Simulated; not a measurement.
`C[Si](S)(Cl)Cl` + `C[CH2][InH2]` → `C[CH](C)[InH2]` + `S[SiH](Cl)Cl`  (formal exchange of groups at a C–Si bond)

Program: an electronic-structure code. Geometries: PBE0-D4/def2-TZVP. ΔE: electronic, gas phase. CCSD(T)/CBS is the MP2 limit (def2-TZVPP, def2-QZVPP) plus CCSD(T) − MP2 in def2-TZVPP, frozen cores. def2 core potentials past Kr. For In outer-core shells are correlated without core-valence functions, which leaves a few kJ/mol of doubt a bond. Each species was taken in one conformer, which may not be the lowest.

```csv
species,CCSD(T)/def2-TZVPP energy (Eh)
`C[Si](S)(Cl)Cl`,-1646.83984
`C[CH2][InH2]`,-269.72266
`C[CH](C)[InH2]`,-308.96041
`S[SiH](Cl)Cl`,-1607.57826
```

Problem. Work out ΔE.

Solution. ΔE = (-308.96041) + (-1607.57826) − (-1646.83984) − (-269.72266) = 0.02383 Eh = +62.6 kJ/mol. CCSD(T)/CBS gives +61.8 kJ/mol.

Largest T1 diagnostic among the species: 0.012.

Leaving LDA and LC-ωPBE aside and taking each functional with its dispersion term where it has one, the values, not all of them listed here, spread over 5.8 kJ/mol, from revPBE-D4 to B97M-V. At CCSD(T), def2-SVP lies −9.4 kJ/mol from the extrapolated value and def2-TZVPP +0.7 kJ/mol.

Wall times of runs on species here (6 to 13 atoms): revPBE-D4/def2-TZVPP single point (4 runs), 1.6 to 4.9 s each; PBE0-D4/def2-TZVP vibrational analysis (4 runs), 68 s to 10 min each. They ran on 2 to 4 threads of Arm Neoverse V2 (where recorded). Some hosts were shared with other jobs. The program was a development build.
